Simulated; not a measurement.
Reactions of C2H5NSi, SMILES `N#CC[SiH3]`.

Program: an electronic-structure code. Geometries: PBE0-D4/def2-TZVP. ΔE: electronic, gas phase. CCSD(T)/CBS adds triple-zeta CCSD(T) − MP2 to the extrapolated MP2 energy (def2 sets, frozen cores). This one scheme is used for every species. For Mg, Se outer-core shells are correlated without core-valence functions, which leaves a few kJ/mol of doubt a bond. Scalar relativity is left out up to krypton. One conformer a species, not always the lowest. Close contacts that the SMILES don't draw, and that count in the energies: H···Al 2.00 Å in `C[SiH]([AlH2])N[SiH3]`.

(1) Order these by ΔE at CCSD(T)/CBS, lowest first. (An estimate is asked.)
A. `N#CC[SiH3]` + `BO` → `BOC#N` + `C[SiH3]`
B. `N#CC[SiH3]` → `N=C=C[SiH3]`
C. `N#CC[SiH3]` + `C[SeH]` → `C[Se]CC#N` + SiH₄
D. `N#CC[SiH3]` + H₂Se → `N#CC[SeH]` + SiH₄
E. `N#CC[SiH3]` → `CC#N` + `[SiH2]`
F. `N#CC[SiH3]` + `C[SiH](N)[AlH2]` → `C[SiH]([AlH2])N[SiH3]` + `CC#N`
G. `N#CC[SiH3]` → `C#C[SiH2]N`
H. `N#CC[SiH3]` + `[CH3][Mg][OH]` → `[CH3][Mg][O][SiH3]` + `CC#N`

Largest T1 diagnostic: 0.016, for `BOC#N`.

Results:

(1) H (-1.36 eV), F (-0.84 eV), G (+0.18 eV), C (+0.40 eV), D (+0.60 eV), B (+0.91 eV), A (+1.00 eV), E (+2.38 eV).

Wall times of runs on species here: PBE0-D4/def2-TZVP vibrational analysis (14 runs), 0.9 s to 2.8 min each. They ran on 2 to 4 threads of various AMD EPYC, Arm Neoverse and Intel Xeon processors (where recorded). Some shared hosts; development build.
